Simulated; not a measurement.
Consider the substitution at a C–O bond: `COB(S)OC` + `CCNC` → `CCN(C)C` + `COB(O)S`.

Gas-phase electronic energies from the program, PBE0-D4/def2-TZVP geometries. CBS: MP2 limit from def2 TZ/QZ plus the TZ coupled-cluster correction, frozen cores. This one scheme is used for every species. Functionals use def2-TZVPP. B3LYP here is the variant with VWN-RPA as its local correlation; programs differ in this. One conformer a species, not always the lowest.

`COB(S)OC`:

```xyz
13

C    -0.541    0.483    2.003
O    -0.211   -0.170    0.796
B     0.085    0.516   -0.337
S     0.073    2.346   -0.361
O     0.396   -0.152   -1.474
C     0.412   -1.568   -1.480
H    -1.436    1.101    1.885
H    -0.736   -0.284    2.752
H     0.283    1.115    2.347
H     0.419    2.430   -1.654
H     0.687   -1.886   -2.485
H     1.141   -1.957   -0.765
H    -0.572   -1.974   -1.228
```

`CCNC`:

```xyz
13

C     1.129   -1.470    0.170
C     0.274   -0.273    0.524
N    -0.185    0.413   -0.664
C    -1.056    1.529   -0.376
H     1.984   -1.166   -0.437
H     1.499   -1.966    1.070
H     0.556   -2.207   -0.401
H     0.863    0.440    1.114
H    -0.562   -0.591    1.175
H    -0.658   -0.246   -1.270
H    -1.417    1.970   -1.307
H    -1.931    1.267    0.244
H    -0.496    2.301    0.159
```

`CCN(C)C`:

```xyz
16

C    -1.166   -1.623   -0.162
C    -0.212   -0.592   -0.730
N    -0.102    0.606    0.079
C     0.627    1.635   -0.622
C     0.489    0.352    1.371
H    -1.306   -2.437   -0.877
H    -0.796   -2.065    0.764
H    -2.140   -1.170    0.040
H    -0.571   -0.282   -1.717
H     0.783   -1.054   -0.892
H     1.674    1.350   -0.839
H     0.135    1.860   -1.571
H     0.646    2.550   -0.024
H     1.515   -0.059    1.297
H    -0.117   -0.351    1.943
H     0.541    1.283    1.939
```

`COB(O)S`:

Cartesian coordinates in Å:
```
C 0.442 0.125 -1.535
O -0.615 0.094 -0.599
B -0.398 -0.049 0.733
O -1.459 -0.072 1.585
S 1.294 -0.211 1.403
H 1.013 -0.808 -1.514
H 1.119 0.960 -1.336
H 0.005 0.251 -2.525
H -2.290 0.022 1.110
H 0.889 -0.312 2.678
```

```tsv
level	ΔE (kJ/mol)	difference from CCSD(T)/CBS
PBE-D4	-32.2	2.1
r2SCAN-D4	-31.7	2.6
PBE0-D4	-32.5	1.8
ωB97X-V	-29.9	4.4
ωB97M-V	-32.0	2.3
B2PLYP	-28.8	5.5
r2SCAN	-31.1	3.2
B3LYP	-23.2	11.1
HF/def2-TZVPP	-17.5	16.8
MP2/def2-TZVPP	-39.8	-5.5
SCS-MP2/def2-TZVPP	-33.4	0.9
CCSD/def2-TZVPP	-32.0	2.3
HF/def2-QZVPP	-17.1	17.2
MP2/def2-QZVPP	-39.8	-5.5
HF/CBS(def2)	-17.1	17.2
CCSD/CBS(def2)	-32.2	2.1
CCSD(T)/CBS	-34.3	0
```

Largest T1 diagnostic among the species: 0.012.

The D4 term adds −4.5 kJ/mol with B3LYP and −2.3 kJ/mol with PBE0; it sums over pairs of atoms, weighted by their polarisabilities, and B3LYP, whose exchange is more repulsive, gets the larger term. In def2-TZVPP, CCSD(T) changes the Hartree–Fock value by −16.6 kJ/mol (the triples alone add −2.0 kJ/mol) and MP2 changes it by −22.3 kJ/mol.

CCSD(T)/CBS has its own doubt, a few kJ/mol and more with outer-core shells, so smaller differences from it don't rank the levels.

Wall-clock times of runs on species here (10 to 16 atoms): PBE0-D4/def2-TZVPP single point (4 runs), 2.3 to 9 s each on 2 to 4 threads, plus one NVIDIA H100 GPU for one of the runs; MP2/def2-QZVPP single point (3 runs), 4.6 to 29 s each on 2 to 4 threads, plus one NVIDIA H100 GPU for 2 of the runs; wB97X-V/def2-TZVPP single point (4 runs), 2.9 to 19 s each on 2 to 4 threads, plus one NVIDIA H100 GPU for one of the runs; wB97M-V/def2-TZVPP single point (4 runs), 4.2 to 28 s each on 2 to 4 threads, plus one NVIDIA H100 GPU for one of the runs; CCSD(T)/def2-QZVPP single point, 25 s on one NVIDIA H100 GPU, with 2 threads; PBE0-D4/def2-TZVP vibrational analysis (2 runs), 2 to 3.3 min each on 2 to 4 threads, plus one NVIDIA H100 GPU for one of the runs. The processor was AMD EPYC 7R13 (where recorded). Some hosts and some GPUs were shared with other jobs. The program was a development build.
